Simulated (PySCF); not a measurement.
C6H14Ge.
Cartesian coordinates in Å at the PBE0-D3(BJ)/def2-SVP level; atoms count from 1:
```
atom  x, y, z in Å
C1    -0.8121   -1.4778   -1.0923
C2    -0.7398   -0.3946   -0.3090
C3    -1.4225   -0.3413    1.0256
C4     0.0515    0.8238   -0.7428
C5    -0.8227    2.0743   -0.8426
C6     1.2660    1.0719    0.1635
Ge7    2.4357   -0.4870    0.4072
H8    -0.3192   -1.5105   -2.0684
H9    -1.3644   -2.3696   -0.7825
H10   -2.2241    0.4155    1.0325
H11   -1.8699   -1.3104    1.2852
H12   -0.7203   -0.0653    1.8290
H13    0.4352    0.6024   -1.7535
H14   -0.2455    2.9182   -1.2513
H15   -1.6894    1.9034   -1.4996
H16   -1.1998    2.3830    0.1453
H17    0.9474    1.4164    1.1621
H18    1.8787    1.8870   -0.2559
H19    1.7892   -1.5355    1.3312
H20    3.7631   -0.0275    1.0468
H21    2.7441   -1.1386   -0.9551
```

Computed with PySCF at PBE0/pcSseg-1, non-relativistic, on one gas-phase PBE0-D3(BJ)/def2-SVP geometry that isn't relaxed in the solvent. The solvent is an IEF-PCM continuum (cavity from Bondi-type radii × 1.2). Only the electrostatic response of the medium enters. Spin–orbit coupling is left out although an atom past zinc is present.

| run | E − E(gas) (kcal/mol) | HOMO (eV) | HOMO–LUMO gap (eV) | dipole (D) |
| --- | --- | --- | --- | --- |
| gas | 0.00 | -7.17 | 7.58 | 1.04 |
| P | -1.79 | -7.13 | 7.59 | 1.46 |
| Q | -1.25 | -7.12 | 7.58 | 1.32 |

**Question.** The runs were made in chloroform and methanol. Which run belongs to which solvent?

**Answer.** P = methanol, Q = chloroform. The dielectric constants are 4.711 (chloroform), 32.61 (methanol), and the energy falls further as ε rises. In this model the ground state sees the solvent through ε alone.

**Question.** How constant is the ratio of the lowering to (ε − 1)/(2ε + 1)?

**Answer.** 
```json
{"solvent": "chloroform", "(ε − 1)/(2ε + 1)": "0.356", "E − E(gas) (kcal/mol)": "-1.25", "ratio (kcal/mol)": "-3.5", "polarisation term (kcal/mol)": "-1.35"}
{"solvent": "methanol", "(ε − 1)/(2ε + 1)": "0.477", "E − E(gas) (kcal/mol)": "-1.79", "ratio (kcal/mol)": "-3.7", "polarisation term (kcal/mol)": "-2.01"}
```

The ratio changes by +6.4 % in size from chloroform to methanol. The polarisation term is half the interaction of the solute with the induced surface charges.

Cost: 3 timed runs behind this (PBE0/pcSseg-1 NMR shielding; inputs of 21 atoms) took 83 to 87 s of wall time each, on one thread of Arm Neoverse N1. The hosts were shared, so the times are rough.
